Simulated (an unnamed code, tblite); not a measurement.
Cost and result up the ladder for BeMe(OMe) (C₂H₆BeO) (10 atoms). The state is a singlet with charge 0. Geometry: r2SCAN-D4/def2-TZVP.

Cartesian coordinates in Å:
```
Be 0.200 -0.523 0.081
C 0.790 -2.085 0.326
H 1.062 -2.575 -0.614
H 0.055 -2.731 0.817
H 1.686 -2.092 0.956
O -0.287 0.762 -0.119
C -0.774 2.041 -0.319
H -0.978 2.218 -1.382
H -0.048 2.791 0.018
H -1.705 2.195 0.237
```

The unnamed code on 4 threads of Arm Neoverse V1 on a shared host; xTB runs through tblite on one thread. Times are rough, summed over both states, and most runs start from the orbitals of an earlier one. PBE0-D4/def2-TZVP serves as the yardstick here, not as an exact answer. The other state is a triplet.

The xTB rows come from tblite. HOMO above LUMO, or a gap near zero within one spin, warns that the state may not be the lowest or that an electron is smeared out.

xTB has no spin-polarisation term.

```
                          level  functions  wall time  vertical triplet (eV)  difference from PBE0-D4/def2-TZVP (eV)                                  remarks
                       GFN1-xTB         28          –                   7.59                                    0.67                                        –
                       GFN2-xTB         22          –                   8.39                                    1.46                                        –
               PBE-D4/def2-TZVP        148      7.4 s                   6.39                                   -0.54  gap within one spin near zero (triplet)
PBE0-D4/def2-TZVP (with forces)        148       12 s                   6.92                                    0.00                                        –
            r2SCAN-D4/def2-TZVP        148       15 s                   6.65                                   -0.27  gap within one spin near zero (triplet)
```

Wall-clock times with 10 atoms in the input: PBE-D4/def2-TZVP single point in the unnamed code (2 runs), 1.4 to 6 s each on 4 threads; PBE0-D4/def2-TZVP single point in the unnamed code (2 runs), 2.7 to 9.5 s each on 4 threads; r2SCAN-D4/def2-TZVP single point in the unnamed code (2 runs), 2.4 to 13 s each on 4 threads. They ran on Arm Neoverse V1. The times give a sense of scale, and aren't a controlled comparison. The machines were shared, and the unnamed code was a development build.
